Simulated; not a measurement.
Born–Oppenheimer molecular dynamics of FGeH₆N (9 atoms, charge 0, multiplicity 1). It starts at the highest image of a converged band. Of that band: Neighbouring images differ by up to 1.3 eV, so the band resolves the path poorly. A vibrational analysis at the climbing image gives one clearly imaginary mode, 1277i cm⁻¹: a first-order saddle point.

Theory: RKS PBE-D4/def2-SVP.

- ensemble: NVE (velocity Verlet)
- time step: 0.5 fs
- steps asked: 200
- starting velocities drawn for: 300 K
- seed: 8942

First frame:

```xyz
9
Properties=species:S:1:pos:R:3
Ge -0.280 0.008 -0.086
H -0.057 -0.997 1.600
H 0.918 0.879 0.352
F -0.953 1.030 -1.402
H -0.187 -1.351 -0.809
N -1.899 0.174 1.081
H -2.788 -0.148 0.670
H -2.038 1.116 1.473
H -1.099 -0.579 1.685
```

How far do the bonds stretch over the last three quarters of this one trajectory? (Pairs bonded in most of those frames.)


```tsv
bond	mean (Å)	spread (Å)	shortest	longest
Ge1–H2	1.578	0.042	1.51	1.66
Ge1–H3	1.559	0.041	1.49	1.63
Ge1–F4	1.813	0.063	1.71	1.90
Ge1–H5	1.598	0.094	1.44	1.73
N6–H7	1.030	0.007	1.02	1.04
N6–H8	1.030	0.005	1.02	1.04
N6–H9	1.032	0.004	1.03	1.04
```

Mean temperature of the second half: 1473 K. The conserved energy stayed within 0.19 meV per atom of its start (net change 0.028 meV per atom), so the integration is sound. The kinetic energy rose, since the run started high on the potential surface and went downhill. It ends in pieces (FGeH3 + H3N), so much of that is their flight and rotation, not heat. A run of 0.1 ps of so small a system gives no equilibrium averages. The orbitals stay closed-shell, which can raise the energy where a bond breaks towards radicals; this wasn't checked here.

Run time: 4.3 min on 2 threads of Arm Neoverse V1, on a shared host, peak memory 0.12 GiB.
